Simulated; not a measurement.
The numbers below are computed, except where a source is named.
The radon ion Rn2+, 84 electrons, occupied as [Xe] 4f14 5d9.75 6s2 6p4 6d0.25 (fractional occupations, a model configuration).

Level of theory: Dirac Kohn-Sham, HCTH/407, spin-unpolarised, spherical densities, point nucleus; open shells fill j = l - 1/2 first (a radial shooting solver on a logarithmic mesh with Libxc functionals).

Energy parts (hartree):
total: -23632.5408
kinetic: 28049.2839
electron-nucleus: -60186.9436
Hartree: 8941.9554
exchange-correlation: -436.8364

Orbitals (lengths in bohr, moments of r in powers of bohr):
| orbital | occ. | eigenvalue (hartree) | <r^4> |
|---|---|---|---|
| 1s1/2 | 2 | -3618.167 | 2.782e-07 |
| 2s1/2 | 2 | -659.3678 | 0.00003900 |
| 2p1/2 | 2 | -634.4431 | 0.00002273 |
| 2p3/2 | 4 | -533.3377 | 0.00003888 |
| 3s1/2 | 2 | -162.4142 | 0.001397 |
| 3p1/2 | 2 | -151.1211 | 0.001199 |
| 3p3/2 | 4 | -128.2376 | 0.001777 |
| 3d3/2 | 4 | -109.9482 | 0.001146 |
| 3d5/2 | 6 | -105.1506 | 0.001286 |
| 4s1/2 | 2 | -39.38314 | 0.02957 |
| 4p1/2 | 2 | -34.40624 | 0.03070 |
| 4p3/2 | 4 | -28.64217 | 0.04438 |
| 4d3/2 | 4 | -20.59725 | 0.04896 |
| 4d5/2 | 6 | -19.52143 | 0.05444 |
| 4f5/2 | 6 | -8.99840 | 0.06908 |
| 4f7/2 | 8 | -8.73753 | 0.07296 |
| 5s1/2 | 2 | -8.23144 | 0.6165 |
| 5p1/2 | 2 | -6.42286 | 0.7841 |
| 5p3/2 | 4 | -5.20842 | 1.163 |
| 5d3/2 | 4 | -2.60961 | 2.455 |
| 5d5/2 | 5.75 | -2.44281 | 2.792 |
| 6s1/2 | 2 | -1.52750 | 18.59 |
| 6p1/2 | 2 | -1.06953 | 33.31 |
| 6p3/2 | 2 | -0.90101 | 52.23 |
| 6d3/2 | 0.25 | -0.41768 | 282.2 |
| 6d5/2 | 0 | -0.40564 | 312.4 |

The highest occupied level is 6d3/2 at -11.366 eV. The density falls to 0.001 e/bohr^3 at r = 4.09 bohr.

The calculation behind this took 0.17 s of wall time on one thread (processor not recorded).
